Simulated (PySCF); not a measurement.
Geometry:
| atom | x (Å) | y (Å) | z (Å) |
| --- | --- | --- | --- |
| Ga1 | 0.005 | -0.005 | -0.046 |
| N2 | 1.821 | -0.021 | -0.121 |
| H3 | 2.366 | -0.864 | 0.003 |
| H4 | 2.386 | 0.804 | 0.030 |
| N5 | -0.890 | 1.578 | -0.107 |
| H6 | -1.878 | 1.644 | 0.104 |
| H7 | -0.428 | 2.463 | 0.056 |
| N8 | -0.906 | -1.579 | -0.100 |
| H9 | -0.453 | -2.460 | 0.104 |
| H10 | -1.900 | -1.636 | 0.081 |

Geometry: PBE0-D3(BJ)/def2-SVP; GIAO absolute shieldings from PySCF 2.14, gas phase, non-relativistic, averaged over equivalent atoms.

At PBE0/pcSseg-1 (pcSseg-2 on Ga) (144 basis functions, 44 s wall time (38 s CPU) on 1 thread of an Intel Xeon, shared host):
```csv
atoms,σ (ppm)
Ga1,1330.1
N2/N5/N8,257.3
H3/H4/H6/H7/H9/H10,31.16
```

Estimate the result of repeating the calculation with B3LYP/pcSseg-1 (pcSseg-2 on Ga).

Answers


```json
{"atoms": "Ga1", "σ at B3LYP/pcSseg-1 (pcSseg-2 on Ga)": "1302.8", "change": "-27.3"}
{"atoms": "N2/N5/N8", "σ at B3LYP/pcSseg-1 (pcSseg-2 on Ga)": "253.0", "change": "-4.3"}
{"atoms": "H3/H4/H6/H7/H9/H10", "σ at B3LYP/pcSseg-1 (pcSseg-2 on Ga)": "31.28", "change": "+0.12"}
```

The largest change is at Ga1 (Ga bonded to 3 N). Cost: 144 basis functions, 26 s wall time (23 s CPU) on 1 thread of an Intel Xeon, shared host.

Relativistic effects, spin–orbit coupling among them, are left out; they matter for Ga and for the light atoms bonded to it.
